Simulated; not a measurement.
All-electron atom: Au4+ in [Kr] 4d10 4f14 5s1 5p6 5d7 6d1 (not the ground configuration).

Method: Dirac Kohn-Sham, LDA (Slater exchange, Perdew-Wang correlation), spin-unpolarised, spherical densities, point nucleus; open shells fill j = l - 1/2 first; computed with a radial shooting solver on a logarithmic mesh with Libxc functionals.

Energy parts (hartree):
total: -19028.2061
kinetic: 21862.7857
electron-nucleus: -47770.2950
Hartree: 7231.6206
exchange-correlation: -352.3173

Orbitals (lengths in bohr, moments of r in powers of bohr; <r^-3> diverges for s and p1/2; r(90%) holds 90 % of the orbital's charge):
orbital,occ.,eigenvalue (hartree),r(90%),<r^-3>,<r>,<r^2>
1s1/2,2,-2964.164,0.0308,-,0.01687,0.0003935
2s1/2,2,-524.6282,0.110,-,0.07048,0.005942
2p1/2,2,-503.2818,0.0967,-,0.05800,0.004204
2p3/2,4,-435.8826,0.108,20500,0.06655,0.005392
3s1/2,2,-125.6462,0.270,-,0.1834,0.03861
3p1/2,2,-116.0395,0.262,-,0.1736,0.03520
3p3/2,4,-101.1688,0.283,4763,0.1894,0.04163
3d3/2,4,-85.18591,0.257,832.4,0.1649,0.03191
3d5/2,6,-81.98762,0.263,690.4,0.1696,0.03366
4s1/2,2,-29.13296,0.584,-,0.4071,0.1873
4p1/2,2,-25.03817,0.595,-,0.4094,0.1910
4p3/2,4,-21.46130,0.644,1148,0.4436,0.2238
4d3/2,4,-14.75303,0.675,180.0,0.4518,0.2361
4d5/2,6,-14.08644,0.691,145.9,0.4630,0.2477
5s1/2,1,-6.29279,1.30,-,0.9137,0.9351
4f5/2,6,-5.46727,0.790,30.47,0.4925,0.2931
4f7/2,8,-5.32614,0.801,28.96,0.4993,0.3012
5p1/2,2,-4.93124,1.41,-,0.9787,1.079
5p3/2,4,-4.27805,1.53,207.9,1.065,1.278
5d3/2,4,-2.37159,1.95,22.42,1.312,1.968
5d5/2,3,-2.29009,2.00,17.95,1.347,2.074
6s1/2,0,-1.82473,2.95,-,2.083,4.829
6p1/2,0,-1.46700,3.34,-,2.345,6.130
6p3/2,0,-1.35363,3.57,36.85,2.520,7.072
6d3/2,1,-0.89412,4.67,3.879,3.289,12.07
6d5/2,0,-0.87981,4.74,3.204,3.343,12.47
5f5/2,0,-0.80862,4.12,0.8158,2.695,8.404
5f7/2,0,-0.80513,4.14,0.7835,2.716,8.521
7d3/2,0,-0.48478,8.17,1.698,5.836,38.20
7d5/2,0,-0.47850,8.27,1.407,5.910,39.17

The highest occupied level is 6d3/2 at -24.330 eV. The configuration is held as typed, so some empty levels lie below it. Summed over all electrons, <r^2> = 43.30 bohr^2, which gives a Langevin (diamagnetic) susceptibility term of -34.3 x 10^-6 cm^3/mol.

Run time: the calculation behind this needed 0.21 s of wall time on one thread of Arm Neoverse V2. The host was shared with other jobs, which can slow a run.
